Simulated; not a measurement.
The niobium ion Nb4+, 37 electrons, occupied as [Kr] 5s1 (not the ground configuration). Calculated with a radial shooting solver on a logarithmic mesh with Libxc functionals: Dirac Kohn-Sham, B86b exchange with PBE correlation, spin-unpolarised, spherical densities, finite nucleus; Fermi nuclear charge, rms radius 4.324 fm.

Normalised radial functions P(r) = r R(r) (large component), r in bohr:

| r | 4p3/2 | 4d3/2 |
|---|---|---|
| 0.001615 | 0.0008 | 0.0000 |
| 0.002136 | 0.0015 | 0.0000 |
| 0.002827 | 0.0025 | 0.0000 |
| 0.00374 | 0.0043 | 0.0000 |
| 0.004909 | 0.0071 | 0.0001 |
| 0.006496 | 0.0120 | 0.0002 |
| 0.008595 | 0.0199 | 0.0004 |
| 0.01137 | 0.0328 | 0.0008 |
| 0.01505 | 0.0528 | 0.0016 |
| 0.01991 | 0.0831 | 0.0034 |
| 0.02634 | 0.1264 | 0.0071 |
| 0.03485 | 0.1838 | 0.0146 |
| 0.04611 | 0.2512 | 0.0288 |
| 0.06053 | 0.3130 | 0.0539 |
| 0.08009 | 0.3448 | 0.0974 |
| 0.106 | 0.3031 | 0.1645 |
| 0.1402 | 0.1499 | 0.2550 |
| 0.1855 | -0.1120 | 0.3532 |
| 0.2455 | -0.3972 | 0.4211 |
| 0.3248 | -0.5400 | 0.4018 |
| 0.4297 | -0.3825 | 0.2450 |
| 0.5686 | 0.0813 | -0.0532 |
| 0.7463 | 0.6286 | -0.4148 |
| 0.9875 | 0.9906 | -0.7378 |
| 1.307 | 0.9589 | -0.8725 |
| 1.729 | 0.6278 | -0.7632 |
| 2.287 | 0.2750 | -0.4974 |
| 3.026 | 0.0750 | -0.2297 |
| 4.004 | 0.0111 | -0.0677 |
| 5.298 | 0.0007 | -0.0110 |
| 7.01 | 0.0000 | -0.0008 |

4p3/2: eigenvalue -82.253 eV, 2 radial nodes at r = 0.166, 0.546 bohr, <r> = 1.24 bohr, 90 % of the charge inside 1.82 bohr. 4d3/2 (empty): eigenvalue -47.073 eV, 1 radial node at r = 0.545 bohr, <r> = 1.56 bohr, 90 % of the charge inside 2.36 bohr.

Timing: the run behind this needed 0.11 s on one thread (processor not recorded).
